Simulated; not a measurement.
Results of a calculation; reference values are marked as such.
Hg2+, configuration [Kr] 4d10 4f14 5s1 5p6 5d10 6p1 (not the ground configuration). Code: a radial shooting solver on a logarithmic mesh with Libxc functionals. Model: scalar-relativistic Kohn-Sham, exchange-only LDA, spin-unpolarised, spherical densities, finite nucleus; Fermi nuclear charge, rms radius 5.4648 fm.

Normalised radial functions P(r) = r R(r), r in bohr:

r,4f,6p
0.0006298,0.0000,0.0004
0.0008536,0.0000,0.0006
0.001157,0.0000,0.0011
0.001568,0.0000,0.0017
0.002142,0.0000,0.0029
0.002903,0.0000,0.0048
0.003934,0.0000,0.0078
0.005332,0.0000,0.0126
0.007226,0.0000,0.0200
0.009793,0.0001,0.0311
0.01327,0.0004,0.0465
0.01799,0.0012,0.0659
0.02457,0.0037,0.0864
0.0333,0.0105,0.0984
0.04514,0.0281,0.0878
0.06117,0.0708,0.0398
0.0829,0.1646,-0.0441
0.1124,0.3458,-0.1237
0.1523,0.6413,-0.1229
0.2064,1.0224,0.0026
0.2819,1.3692,0.1684
0.3821,1.4788,0.1715
0.5178,1.2803,-0.0477
0.7018,0.8734,-0.2862
0.9512,0.4541,-0.2664
1.289,0.1714,0.0548
1.747,0.0442,0.4526
2.368,0.0070,0.6662
3.235,0.0005,0.5881
4.384,0.0000,0.3351
5.941,0.0000,0.1148
8.052,0.0000,0.0207

4f: eigenvalue -123.63 eV, 0 radial nodes, <r> = 0.481 bohr, 90 % of the charge inside 0.769 bohr. 6p: eigenvalue -16.076 eV, 4 radial nodes at r = 0.0715, 0.205, 0.491, 1.24 bohr, <r> = 2.92 bohr, 90 % of the charge inside 4.25 bohr.

The calculation behind this needed 0.15 s (wall time) on one thread (processor not recorded).
